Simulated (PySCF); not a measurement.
One group Y is varied and pulled off as a radical: Y-Sn(OCH3)3. All species are isolated molecules in the gas phase. Each species was relaxed from one start; no search for lower structures was made at this level. In the def2 sets, heavy atoms carry core potentials. Strings in code marks are SMILES.

Method: CAM-B3LYP-D3(BJ)/def2-SVP // PBE0-D3(BJ)/def2-SVP run with PySCF. All candidates: neutral, multiplicity 1. Excitations are Tamm–Dancoff values on a coarser integration grid. The basis has no diffuse functions, so Rydberg states are missing or too high.

```yaml
HOMO: -8.31 eV
T1 excitation (TDA): 4.01 eV
HOMO–LUMO gap: 8.51 eV
```

**Question.** Name which member has these values.
A) `C[CH2][Sn]([O]C)([O]C)[O]C`
B) `CCC[CH2][Sn]([O]C)([O]C)[O]C`
C) `C=C[CH2][Sn]([O]C)([O]C)[O]C`
D) `C[O][Sn]([CH2]c1ccccc1)([O]C)[O]C`

**Answer.** C, `C=C[CH2][Sn]([O]C)([O]C)[O]C`. The others give `CCC[CH2][Sn]([O]C)([O]C)[O]C`: -8.69 eV, 5.19 eV, 9.29 eV; `C[CH2][Sn]([O]C)([O]C)[O]C`: -8.71 eV, 5.18 eV, 9.29 eV; `C[O][Sn]([CH2]c1ccccc1)([O]C)[O]C`: -8.07 eV, 3.93 eV, 8.21 eV
